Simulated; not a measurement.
`C[AsH]N[SiH3]` + `C#CC[SiH3]` → `C[AsH]C[SiH3]` + `C#CN[SiH3]` at 700 K and 1 bar (redistribution).

Computed with an electronic-structure code on PBE0-D4/def2-TZVP structures; ΔE is electronic, products minus reactants. CCSD(T)/CBS is the MP2 limit (def2-TZVPP, def2-QZVPP) plus CCSD(T) − MP2 in def2-TZVPP, frozen cores. For As outer-core shells are correlated without core-valence functions, which leaves a few kJ/mol of doubt a bond. Scalar relativity is left out up to krypton. Each species was taken in one conformer, which may not be the lowest.

| species | CCSD(T)/CBS energy (Eh) | H − E (kJ/mol) | S (J/(mol·K)) |
| --- | --- | --- | --- |
| `C[AsH]N[SiH3]` | -2621.67089 | 312.5 | 492.4 |
| `C#CC[SiH3]` | -406.77430 | 256.5 | 417.9 |
| `C[AsH]C[SiH3]` | -2605.60300 | 344.3 | 505.9 |
| `C#CN[SiH3]` | -422.82807 | 224.7 | 418.7 |

H − E and S are ideal-gas, rigid-rotor, harmonic terms from PBE0-D4/def2-TZVP, for one conformer and one mirror image of each species. 1 Eh = 2625.50 kJ/mol, R = 8.31446 J/(mol·K).

By hand: ΔE, ΔH, ΔS and ΔG.

ΔE = (-2605.60300) + (-422.82807) − (-2621.67089) − (-406.77430) = 0.01412 Eh = 37.1 kJ/mol. Δ(H − E) = 344.3 + 224.7 − 312.5 − 256.5 = 0.0, so ΔH = 37.1 kJ/mol. ΔS = 505.9 + 418.7 − 492.4 − 417.9 = 14.3 J/(mol·K). ΔG = 37.1 − 700 × (14.3)/1000 = 27.1 kJ/mol.

By hand: the equilibrium constant, and the temperature at which ΔG would vanish if ΔH and ΔS stayed fixed.

log₁₀ K = −ΔG/(RT ln 10) = -2.0. ΔG = 0 at ΔH/ΔS = 2594 K, far beyond where these terms or the molecules hold.

The number of gas molecules stays the same, so ΔS is small and ΔH decides. A doubt of 5 kJ/mol in ΔE shifts log₁₀ K by 0.4 here. Other conformers and mirror images would add mixing entropy, several J/(mol·K) or more a flexible species. Modes under 60 cm⁻¹, often nearly free rotors, make the harmonic entropy too high. These are equilibria of isolated gas molecules and say nothing of rates. Largest T1 diagnostic: 0.012 (customary marks: 0.02 for closed shells, 0.045 for open ones).

Wall times of runs on species here (9 to 13 atoms): PBE0-D4/def2-TZVPP single point (4 runs), 2.4 to 6 s each; MP2/def2-QZVPP single point (4 runs), 15 to 29 s each; PBE0-D4/def2-TZVP relaxation (4 runs), 17 to 64 s each; CCSD(T)/def2-TZVPP single point (4 runs), 44 s to 4.1 min each; PBE0-D4/def2-TZVP vibrational analysis (4 runs), 92 s to 3.7 min each. They ran on 2 to 4 threads of various AMD EPYC and Intel Xeon processors. The hosts were shared, and the program was a development build.
